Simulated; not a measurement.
These are PBE-D3(BJ)/def2-TZVP // B3LYP-D3(BJ)/def2-SVP run with values and carry that method's errors. All species are isolated molecules in the gas phase. One relaxed conformer stands for a flexible species; it need not be the lowest.  In the def2 sets, heavy atoms carry core potentials.

Reference species (SMILES): `C[Te]O` (C–Te–O–H torsion 91°) (neutral, multiplicity 1).

```yaml
hole reorganisation energy (four-point): 0.596 eV
HOMO: -4.94 eV
LUMO: -2.47 eV
```

After one change: the hole reorganisation energy (four-point) rises by 0.138 eV; the HOMO falls by 0.46 eV; the LUMO falls by 0.38 eV.

Problem. Which change was made? The new species is one of these.
(A) `O[Te]CC(F)(F)F` (H–O–Te–C torsion -81°, O–Te–C–C torsion 80°)
(B) `CC[Te]O` (C–C–Te–O torsion 48°, C–Te–O–H torsion 90°)
(C) `CC(C)(C)[Te]O` (C–C–Te–O torsion 58°, C–Te–O–H torsion 94°)
(D) `O[Te]Cc1ccccc1`

Solution. A, `O[Te]CC(F)(F)F` (H–O–Te–C torsion -81°, O–Te–C–C torsion 80°)
